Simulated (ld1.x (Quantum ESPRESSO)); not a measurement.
u(r) = r·R(r): atom against pseudo-atom (Pu)

Columns: radius, all-electron u(r) and pseudo u(r) of the 6s shell (level -48.98 eV) of plutonium in the configuration [Xe] 4f14 5d10 5f6 6s2 6p6 6d0 7s2 7p0; revPBE, scalar-relativistic, ultrasoft scheme, ld1.x (Quantum ESPRESSO) 7.5.

```json
{"r (bohr)": "0.175", "all-electron": "-0.1367", "pseudo": "-0.3301"}
{"r (bohr)": "0.350", "all-electron": "0.0267", "pseudo": "-0.6327"}
{"r (bohr)": "0.525", "all-electron": "0.5664", "pseudo": "-0.8835"}
{"r (bohr)": "0.700", "all-electron": "0.1683", "pseudo": "-1.0651"}
{"r (bohr)": "0.875", "all-electron": "-0.4420", "pseudo": "-1.1682"}
{"r (bohr)": "1.050", "all-electron": "-0.8484", "pseudo": "-1.1930"}
{"r (bohr)": "1.225", "all-electron": "-1.0080", "pseudo": "-1.1480"}
{"r (bohr)": "1.400", "all-electron": "-0.9967", "pseudo": "-1.0485"}
{"r (bohr)": "1.575", "all-electron": "-0.8942", "pseudo": "-0.9141"}
{"r (bohr)": "1.750", "all-electron": "-0.7560", "pseudo": "-0.7648"}
{"r (bohr)": "1.925", "all-electron": "-0.6147", "pseudo": "-0.6182"}
{"r (bohr)": "2.100", "all-electron": "-0.4864", "pseudo": "-0.4871"}
{"r (bohr)": "2.275", "all-electron": "-0.3774", "pseudo": "-0.3774"}
{"r (bohr)": "2.450", "all-electron": "-0.2887", "pseudo": "-0.2887"}
{"r (bohr)": "2.625", "all-electron": "-0.2185", "pseudo": "-0.2185"}
{"r (bohr)": "2.800", "all-electron": "-0.1640", "pseudo": "-0.1640"}
{"r (bohr)": "2.975", "all-electron": "-0.1224", "pseudo": "-0.1224"}
{"r (bohr)": "3.150", "all-electron": "-0.0908", "pseudo": "-0.0908"}
{"r (bohr)": "3.325", "all-electron": "-0.0672", "pseudo": "-0.0672"}
{"r (bohr)": "3.500", "all-electron": "-0.0496", "pseudo": "-0.0496"}
{"r (bohr)": "3.675", "all-electron": "-0.0365", "pseudo": "-0.0365"}
{"r (bohr)": "3.850", "all-electron": "-0.0268", "pseudo": "-0.0268"}
{"r (bohr)": "4.025", "all-electron": "-0.0196", "pseudo": "-0.0196"}
{"r (bohr)": "4.200", "all-electron": "-0.0143", "pseudo": "-0.0143"}
{"r (bohr)": "4.375", "all-electron": "-0.0105", "pseudo": "-0.0105"}
{"r (bohr)": "4.550", "all-electron": "-0.0076", "pseudo": "-0.0076"}
```

(1) How many radial nodes do the two functions have?

(2) At about which radius was the pseudo-wave matched?

(3) Is the pseudo-wave norm-conserving?

Results:

(1) The all-electron 6s function has n − l − 1 = 5 (the table is too coarse to show those close to the nucleus); the pseudo-wave has 0, since the states of the same l below it are removed with the core.

(2) 2.30 bohr, where the columns begin to agree (steps of 0.17 bohr).

(3) No, it belongs to an ultrasoft set: the norm inside the radius is not constrained, and the difference is carried by the augmentation charge.

The run behind this took 5.2 s of wall time on one thread (processor not recorded).
